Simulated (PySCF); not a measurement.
C10H9ClSi, SMILES `[SiH3]c1cc2c(cc1)ccc(Cl)c2`, neutral singlet in the gas phase. 

Cartesian coordinates (Å):
SMILES: [SiH3]c1ccc2ccc(Cl)cc2c1
```xyz
21

Si    -3.6429    -0.4969    -0.0094
C     -1.8405     0.0225     0.0853
C     -1.4884     1.3932     0.2425
C     -0.1745     1.7865     0.3121
C      0.8739     0.8355     0.2290
C      2.2413     1.2030     0.2966
C      3.2355     0.2588     0.2130
C      2.8908    -1.1038     0.0567
Cl     4.1625    -2.2745    -0.0460
C      1.5777    -1.5042    -0.0133
C      0.5400    -0.5431     0.0711
C     -0.8279    -0.9147     0.0028
H     -4.3208     0.1574    -1.1719
H     -4.3744    -0.0916     1.2313
H     -3.7155    -1.9811    -0.1650
H     -2.2749     2.1507     0.3100
H      0.0806     2.8426     0.4332
H      2.5010     2.2578     0.4173
H      4.2887     0.5393     0.2648
H      1.3325    -2.5611    -0.1340
H     -1.0648    -1.9762    -0.1176
```
Charge 0, multiplicity 1.

All levels are single points at this geometry (PBE0-D4/def2-SVP); Pople sets use spherical d functions. Orbital energies aren't observables, and empty levels follow the basis.

HF/6-31G* in PySCF gives gap (eV) = 10.21.

Estimate the gap (eV) from each of these levels: PBE-D3(BJ)/def2-TZVP in PySCF; PBE0-D4/def2-TZVP in PySCF; B3LYP/3-21G in PySCF; B3LYP/6-311+G** in PySCF; B3LYP/6-31G* in PySCF; B3LYP/LANL2DZ in PySCF; BP86/6-31G* in PySCF; PBE/6-31G* in PySCF.


```json
[
 {"level": "PBE-D3(BJ)/def2-TZVP in PySCF", "gap (eV)": "3.30"},
 {"level": "PBE0-D4/def2-TZVP in PySCF", "gap (eV)": "4.97"},
 {"level": "B3LYP/3-21G in PySCF", "gap (eV)": "4.84"},
 {"level": "B3LYP/6-311+G** in PySCF", "gap (eV)": "4.64"},
 {"level": "B3LYP/6-31G* in PySCF", "gap (eV)": "4.72"},
 {"level": "B3LYP/LANL2DZ in PySCF", "gap (eV)": "4.77"},
 {"level": "BP86/6-31G* in PySCF", "gap (eV)": "3.37"},
 {"level": "PBE/6-31G* in PySCF", "gap (eV)": "3.37"}
]
```
